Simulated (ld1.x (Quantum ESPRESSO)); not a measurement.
**Building the PAW potential for osmium (PBE, scalar-relativistic).**

ld1.x (Quantum ESPRESSO) 7.5 was run on this input:

```
&input
   title='Os', zed=76., rel=1, dft='PBE', iswitch=3,
   config='[Xe] 4f14 5d5 6s0 6p0',
   nld=3, rlderiv=3.30, eminld=-5.0, emaxld=5.0, deld=0.02
 /
 &inputp
   pseudotype=3, lpaw=.true., tm=.true., lloc=-2, rcloc=2.25,
   nlcc=.true., new_core_ps=.true.,
   which_augfun='PSQ', rmatch_augfun_nc=.true.,
   file_pseudopw='Os.UPF', file_wfcaegen='ae.wfc', file_wfcncgen='nc.wfc', file_beta='beta', file_chi='chi', file_wfcusgen='us.wfc'
 /
6
6S  1  0   0.00   0.00  1.70  1.85  0.0
6S  1  0   0.00  -0.75  1.70  1.85  0.0
6P  2  1   0.00   0.00  2.80  3.05  0.0
6P  2  1   0.00   2.10  2.80  3.05  0.0
5D  3  2   5.00   0.00  2.25  2.60  0.0
5D  3  2   0.00  -0.90  2.25  2.60  0.0
 &test
   configts(1)='5d5 6s0 6p0'
 /
```

Command:

```bash
ld1.x < Os.in > Os.out
```

Output (shortened: banner, matrices, multipoles, cross overlaps and the repeated all-electron block are left out):

```
Program LD1 v.7.5
     --------------------------- All-electron run ----------------------------

     Os
     scalar relativistic calculation

     atomic number is 76.00
     dft =PBE   lsd =0 sic =0 latt =0  beta=0.20 tr2=1.0E-14
     Exchange-correlation= PBE
                           (   1   4   3   4   0   0   0)
     mesh =1275 r(mesh) =  98.91557 a.u. xmin = -7.00 dx = 0.01250
     1 Ry =  13.60569312 eV, c = 137.03599908

     n l     nl                  e(Ry)          e(Ha)          e(eV)
     1 0     1S 1( 2.00)     -5432.4306     -2716.2153    -73911.9843
     2 0     2S 1( 2.00)      -947.9764      -473.9882    -12897.8758
     2 1     2P 1( 6.00)      -825.6379      -412.8190    -11233.3762
     3 0     3S 1( 2.00)      -222.3520      -111.1760     -3025.2532
     3 1     3P 1( 6.00)      -186.4372       -93.2186     -2536.6078
     4 0     4S 1( 2.00)       -48.7170       -24.3585      -662.8279
     4 1     4P 1( 6.00)       -36.9396       -18.4698      -502.5892
     3 2     3D 1(10.00)      -146.3511       -73.1755     -1991.2080
     5 0     5S 1( 2.00)        -8.9837        -4.4918      -122.2292
     5 1     5P 1( 6.00)        -5.9740        -2.9870       -81.2802
     4 2     4D 1(10.00)       -22.3262       -11.1631      -303.7636
     4 3     4F 1(14.00)        -6.0895        -3.0447       -82.8513
     5 2     5D 1( 5.00)        -2.5713        -1.2856       -34.9842
     6 0     6S 1( 0.00)        -2.2371        -1.1185       -30.4368
     6 1     6P 1( 0.00)        -1.6221        -0.8111       -22.0702

     final scf error:  7.9E-15 reached in  34 iterations

     Etot =  -34503.648948 Ry,  -17251.824474 Ha, -469446.059215 eV

     Ekin =   38252.739528 Ry,   19126.369764 Ha,  520455.035128 eV
     Encl =  -85357.863518 Ry,  -42678.931759 Ha,-1161352.896661 eV
     Eh   =   13276.032183 Ry,    6638.016092 Ha,  180629.619778 eV
     Exc  =    -674.557141 Ry,    -337.278571 Ha,   -9177.817459 eV

     normalization and overlap integrals

     s(1S/1S) =  1.000000  <r> =   0.0177  <r2> =    0.0004  r(max) =   0.0110
     s(2S/2S) =  1.000000  <r> =   0.0749  <r2> =    0.0066  r(max) =   0.0636
     s(2P/2P) =  1.000000  <r> =   0.0673  <r2> =    0.0055  r(max) =   0.0520
     s(3S/3S) =  1.000000  <r> =   0.1939  <r2> =    0.0430  r(max) =   0.1794
     s(3P/3P) =  1.000000  <r> =   0.1945  <r2> =    0.0439  r(max) =   0.1772
     s(4S/4S) =  1.000000  <r> =   0.4318  <r2> =    0.2104  r(max) =   0.4042
     s(4P/4P) =  1.000000  <r> =   0.4594  <r2> =    0.2400  r(max) =   0.4250
     s(3D/3D) =  1.000000  <r> =   0.1762  <r2> =    0.0364  r(max) =   0.1450
     s(5S/5S) =  1.000000  <r> =   1.0034  <r2> =    1.1294  r(max) =   0.9110
     s(5P/5P) =  1.000000  <r> =   1.1595  <r2> =    1.5183  r(max) =   1.0323
     s(4D/4D) =  1.000000  <r> =   0.4890  <r2> =    0.2767  r(max) =   0.4357
     s(4F/4F) =  1.000000  <r> =   0.5559  <r2> =    0.3809  r(max) =   0.4042
     s(5D/5D) =  1.000000  <r> =   1.6081  <r2> =    2.9922  r(max) =   1.3255
     s(6S/6S) =  1.000000  <r> =   2.4609  <r2> =    6.7557  r(max) =   2.2407
     s(6P/6P) =  1.000000  <r> =   2.9871  <r2> =    9.9531  r(max) =   2.7027

     ------------------------ End of All-electron run ------------------------

     --------------------- Generating PAW atomic setup --------------------

      Generating local potential from pseudized AE potential:
      Matching radius rcloc =   2.2500
      Enforcing V''(0)=0 (lloc=-2)

      Local pseudo, rcloc= 2.269 Estimated cut-off energy=     6.00 Ry

      Computing core charge for nlcc:

       r > 1.33 : true rho core
      Core charge pseudized with two Bessel functions
      Integrated core pseudo-charge :  17.23
      Wfc-us  6S rcutus= 1.858  Estimated cut-off energy=    34.28 Ry
      Wfc-us  6S rcutus= 1.858  Estimated cut-off energy=    12.94 Ry
      Wfc-us  6P rcutus= 3.063  Estimated cut-off energy=     8.28 Ry
      Wfc-us  6P rcutus= 3.063  Estimated cut-off energy=    17.45 Ry
      Wfc-us  5D rcutus= 2.571  Estimated cut-off energy=    18.30 Ry
      Wfc-us  5D rcutus= 2.571  Estimated cut-off energy=    32.56 Ry

     Required augmentation: PSQ   radius:    3.050000

     Q pseudized with Bessel functions
     Expected ecutrho=      87.6278 due to l1=  0   l2=  2

     Estimated PAW energy = -692.914382 Ryd

     ------------------- End of pseudopotential generation -------------------

     Computing logarithmic derivative in   3.28063

       Warning: n=1, l=0 expected 0 nodes, found 1
       Setting wfc to zero for this iteration
       (This warning will only be printed once per wavefunction)

       Zero norm: self consistency problem; state:  2 (l=  0, j=0.0)
     Computing logarithmic derivative in   3.28063
     Computing the partial wave expansion
     R is outside the sphere for l=    0 j= 0.00
     R is outside the sphere for l=    0 j= 0.00
     R is outside the sphere for l=    1 j= 0.00
     R is outside the sphere for l=    1 j= 0.00
     R is outside the sphere for l=    2 j= 0.00
     R is outside the sphere for l=    2 j= 0.00

     ---------------------- Testing the pseudopotential ----------------------

     Os
     scalar relativistic calculation

     atomic number is 76.00   valence charge is  8.00
     dft = SLA  PW   PBX  PBC   lsd =0 sic =0 latt =0  beta=0.20 tr2=1.0E-14
     mesh =1275 r(mesh) =  98.91557 xmin = -7.00 dx = 0.01250

     n l     nl             e AE (Ry)        e PS (Ry)    De AE-PS (Ry)
     3 2     5D   1( 5.00)       -2.57129       -2.57130        0.00000
     1 0     6S   1( 0.00)       -2.23706       -2.23706        0.00000
     2 1     6P   1( 0.00)       -1.62213       -1.62213        0.00000

     eps = 1.0E-15  iter =  3

     Etot =  -34503.648948 Ry,  -17251.824474 Ha, -469446.059215 eV
     Etotps =  -692.914384 Ry,    -346.457192 Ha,   -9427.580467 eV

     Ekin =      72.607248 Ry,      36.303624 Ha,     987.871931 eV
     Encl =    -105.013731 Ry,     -52.506866 Ha,   -1428.784603 eV
     Ehrt =      14.049239 Ry,       7.024619 Ha,     191.149632 eV
     Ecxc =    -674.557139 Ry,    -337.278570 Ha,   -9177.817428 eV
     (Ecc =     -33.884072 Ry,     -16.942036 Ha,    -461.016284 eV)

     ---------------------- End of pseudopotential test ----------------------
```

The ghost test of this file was not conclusive. Its overlap operator is not positive definite in a basis up to 400 Ry (lowest eigenvalue s -0.01), so the file is unfit for use: the generalised eigenproblem breaks down once the basis is large enough, and its test numbers describe a broken file.

Generation and configuration tests took about 1.6 s on one core of a shared server CPU.

Transferability test of the new file with ld1.x, input:

```
&input
   title='Os', zed=76., rel=1, dft='PBE', iswitch=2,
   config='[Xe] 4f14 5d5 6s0 6p0'
 /
 &test
   file_pseudo='Os.UPF', nconf=8,
   configts(1)='5d5 6s0 6p0',
   configts(2)='5d6 6s2 6p0',
   configts(3)='5d6 6s1 6p0',
   configts(4)='5d6 6s0 6p0',
   configts(5)='5d7 6s1 6p0',
   configts(6)='5d6.5 6s1.5 6p0',
   configts(7)='5d6 6s1.5 6p0',
   configts(8)='5d6 6s1 6p1'
 /
```

```bash
ld1.x < Os.test.in > Os.test.out
```

Pseudopotential blocks of its output, shortened (energy terms left out; the distinct warnings before each block abridged to one line each):

```
     Warning: n=1, l=0 expected 0 nodes, found 1
     ---------------------- Testing the pseudopotential ----------------------

     n l     nl             e AE (Ry)        e PS (Ry)    De AE-PS (Ry)
     3 2     5D   1( 5.00)       -2.57129       -2.57130        0.00000
     1 0     6S   1( 0.00)       -2.23706       -2.23706        0.00000
     2 1     6P   1( 0.00)       -1.62213       -1.62213        0.00000

     eps = 1.0E-15  iter =  3

     Etot =  -34503.648948 Ry,  -17251.824474 Ha, -469446.059215 eV
     Etotps =  -692.914384 Ry,    -346.457192 Ha,   -9427.580467 eV

     ---------------------- End of pseudopotential test ----------------------

          BEWARE! Errors in PS-KS equations
     Warning: n=2, l=1 expected 0 nodes, found 2
     Warning: n=3, l=2 expected 0 nodes, found 1
     ---------------------- Testing the pseudopotential ----------------------

     n l     nl             e AE (Ry)        e PS (Ry)    De AE-PS (Ry)
     3 2     5D   1( 6.00)       -0.45972       -0.45972        0.00000
     1 0     6S   1( 2.00)       -0.45176       -0.45176        0.00000
     2 1     6P   1( 0.00)       -0.09329       -0.09329        0.00000

     eps = 1.4E-30  iter =  3

     Etot =  -34507.716204 Ry,  -17253.858102 Ha, -469501.397053 eV
     Etotps =  -670.153683 Ry,    -335.076842 Ha,   -9117.905361 eV
     dEtot_ae =      -4.067256 Ry
     dEtot_ps =      22.760701 Ry,   Delta E=     -26.827957 Ry

     ---------------------- End of pseudopotential test ----------------------

          BEWARE! Errors in PS-KS equations
     ---------------------- Testing the pseudopotential ----------------------

     n l     nl             e AE (Ry)        e PS (Ry)    De AE-PS (Ry)
     3 2     5D   1( 6.00)       -1.03916       -1.03916        0.00000
     1 0     6S   1( 1.00)       -0.96585       -0.96585        0.00000
     2 1     6P   1( 0.00)       -0.52175       -0.52175        0.00000

     eps = 6.5E-30  iter =  3

     Etot =  -34507.012330 Ry,  -17253.506165 Ha, -469491.820349 eV
     Etotps =  -673.692604 Ry,    -336.846302 Ha,   -9166.054825 eV
     dEtot_ae =      -3.363381 Ry
     dEtot_ps =      19.221780 Ry,   Delta E=     -22.585161 Ry

     ---------------------- End of pseudopotential test ----------------------
```

The test run then stopped with an error in new_paw_hamiltonian: “negative rho”.
